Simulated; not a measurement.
Ra2+, configuration [Hg] 6p5.75 6d0.25 (fractional occupations, a model configuration). All-electron calculation, scalar-relativistic Kohn-Sham, TASK exchange with Perdew-Wang LDA correlation, spin-unpolarised, spherical densities, finite nucleus; meta-GGA in the generalised Kohn-Sham scheme; Fermi nuclear charge, rms radius 5.7211 fm. Program: a radial shooting solver on a logarithmic mesh with Libxc functionals.

Local quantities along the radius. ELF = 1/(1 + alpha^2) is the electron localisation function; alpha = (tau - tau_W)/tau_unif compares the Pauli kinetic energy density with that of the uniform gas; s = |grad rho|/(2 (3 pi^2)^(1/3) rho^(4/3)) is the reduced gradient; r v_xc is r times the local exchange-correlation potential (hartree bohr, multiplicative part alone). tau is taken from the large components.

r (bohr)    ELF    alpha       s   r v_xc
0.001081  1.000  0.02230  0.8908  -0.2734
0.001269  0.999  0.02389  0.8289  -0.2792
0.001489  0.999  0.02588  0.7768  -0.2883
0.001747  0.999  0.02839  0.7337  -0.3001
0.00205   0.999  0.03160  0.6989  -0.3141
0.002406  0.999  0.03576  0.6717  -0.3296
0.002823  0.998  0.04124  0.6519  -0.3460
0.003313  0.998  0.04859  0.6390  -0.3623
0.003888  0.997  0.05866  0.6330  -0.3779
0.004563  0.995  0.07282  0.6338  -0.3925
0.005355  0.991  0.09326  0.6414  -0.4083
0.006284  0.985   0.1236  0.6556  -0.4322
0.007433  0.971   0.1730  0.6770  -0.4823
0.008723  0.942   0.2475  0.7017  -0.5711
0.01024   0.882   0.3659  0.7260  -0.6841
0.01201   0.767   0.5512  0.7404  -0.7387
0.0141    0.598   0.8200  0.7278  -0.6822
0.01654   0.435    1.141  0.6679  -0.6204
0.01941   0.345    1.379  0.5534  -0.6507
0.02278   0.348    1.367  0.4162  -0.7386
0.02673   0.441    1.126  0.3145  -0.8344
0.03137   0.583   0.8456  0.2805  -0.9202
0.03682   0.698   0.6570  0.3048  -0.9939
0.04321   0.743   0.5882  0.3629   -1.074
0.0507    0.705   0.6474  0.4308   -1.154
0.0595    0.572   0.8644  0.4746   -1.165
0.06982   0.408    1.205  0.4413   -1.109
0.08194   0.352    1.358  0.3174   -1.168
0.09616   0.453    1.099  0.2145   -1.314
0.1128    0.622   0.7794  0.2223   -1.448
0.1324    0.708   0.6428  0.3106   -1.538
0.1554    0.650   0.7342  0.4230   -1.595
0.1824    0.437    1.135  0.4710   -1.449
0.214     0.297    1.540  0.3304   -1.403
0.2511    0.415    1.187  0.1630   -1.604
0.2947    0.637   0.7555  0.1847   -1.792
0.3458    0.718   0.6267  0.3083   -1.877
0.4058    0.649   0.7353  0.4570   -1.888
0.4763    0.449    1.108  0.5589   -1.664
0.5589    0.315    1.476  0.4840   -1.511
0.6559    0.429    1.154  0.3440   -1.626
0.7697    0.625   0.7741  0.3674   -1.679
0.9032    0.650   0.7343  0.4937   -1.695
1.06      0.519   0.9635  0.6213   -1.577
1.254     0.367    1.312  0.6482   -1.374
1.471     0.393    1.243  0.5718   -1.411
1.727     0.578   0.8542  0.5733   -1.419
2.026     0.720   0.6235  0.7191   -1.378
2.378     0.732   0.6057   1.004   -1.417
2.791     0.607   0.8050   1.486   -1.327
3.275     0.316    1.472   2.321  -0.1012
3.843     0.054    4.197   3.678   0.5000
4.51      0.005    14.17   5.359  -0.1377
5.292     0.001    33.96   7.032  -0.1835
6.21      0.000    56.49   9.612  -0.1684
7.288     0.000    98.16   15.45  -0.1477
8.552     0.000    222.5   28.74  -0.1050

On this mesh the ELF has minima near r = 0.019, 0.082, 0.21, 0.56, 1.3 bohr, which separate the shells, and maxima near 0.043 (0.74), 0.13 (0.71), 0.35 (0.72), 0.90 (0.65), 2.4 (0.73).

The calculation behind this needed 0.17 s on one thread of Arm Neoverse V2. The host was shared, so the time is rough.
